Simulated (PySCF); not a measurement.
Field gradients at the hydrogen positions

C4H12OSi2.
Geometry (GFN2-xTB, Å), atoms numbered from 1 in this order:
```
atom  x, y, z in Å
Si1   -3.300    0.164    0.437
O2    -2.061   -0.736   -0.085
Si3   -0.619   -1.246   -0.618
C4     0.522    0.240   -0.913
C5     1.984   -0.130   -1.224
C6     2.375    0.288    0.199
C7     1.003    0.952    0.369
H8    -2.777    1.156    1.377
H9    -4.207   -0.782    1.081
H10   -3.895    0.805   -0.734
H11   -0.103   -2.119    0.437
H12   -0.879   -1.965   -1.867
H13    0.080    0.920   -1.646
H14    2.432    0.505   -1.988
H15    2.173   -1.171   -1.483
H16    3.240    0.944    0.285
H17    2.512   -0.564    0.861
H18    0.467    0.713    1.286
H19    1.043    2.036    0.263
```

Level: PBE0/pcSseg-1 (PySCF, non-relativistic); Q(2H) = 0.00286 b; rigid geometry, the same for H and D, with no vibrational averaging.

Question: What are Vzz, η and χzz (234.96 MHz × Q × Vzz) at all hydrogens?

Answer: 
| atom | bonded to | bond length (Å) | Vzz (au) | η | χzz (kHz) |
| --- | --- | --- | --- | --- | --- |
| H8 | Si1 | 1.463 | 0.1598 | 0.03 | 107 |
| H9 | Si1 | 1.461 | 0.1618 | 0.02 | 109 |
| H10 | Si1 | 1.462 | 0.1605 | 0.02 | 108 |
| H11 | Si3 | 1.463 | 0.1606 | 0.01 | 108 |
| H12 | Si3 | 1.464 | 0.1601 | 0.02 | 108 |
| H13 | C4 | 1.093 | 0.3098 | 0.01 | 208 |
| H14 | C5 | 1.089 | 0.3114 | 0.01 | 209 |
| H15 | C5 | 1.089 | 0.3126 | 0.02 | 210 |
| H16 | C6 | 1.089 | 0.3135 | 0.00 | 211 |
| H17 | C6 | 1.088 | 0.3126 | 0.01 | 210 |
| H18 | C7 | 1.089 | 0.3117 | 0.02 | 209 |
| H19 | C7 | 1.090 | 0.3111 | 0.01 | 209 |

Question: Average by the element that carries the hydrogen.

Answer: on Si: 108 kHz over 5 positions, mean bond length 1.463 Å; on C: 210 kHz over 7 positions, mean bond length 1.090 Å.

Question: A static deuteron (I = 1) shows a doublet split by (3/2)χ, (3/4)χ(1 + η) and (3/4)χ(1 − η) with the field along z, y and x of the gradient. What are these for H15?

Answer: With |χ| = 210.1 kHz and η = 0.022: 315, 161 and 154 kHz, to first order and without motion.

The structure is a single GFN2-xTB conformer in the gas phase; no vibrational or solvent corrections. GFN2-xTB bond lengths can be off by several hundredths of an ångström, more for odd bonds, and the gradients follow them. The basis is small and wasn't made for field gradients, so the couplings can be 20 % off.

The PBE0/pcSseg-1 NMR shielding run behind this (19 atoms in its input) took 37 s on one thread of Arm Neoverse V1, with a peak memory of 1 GiB. The host was shared with other jobs, which can slow a run.
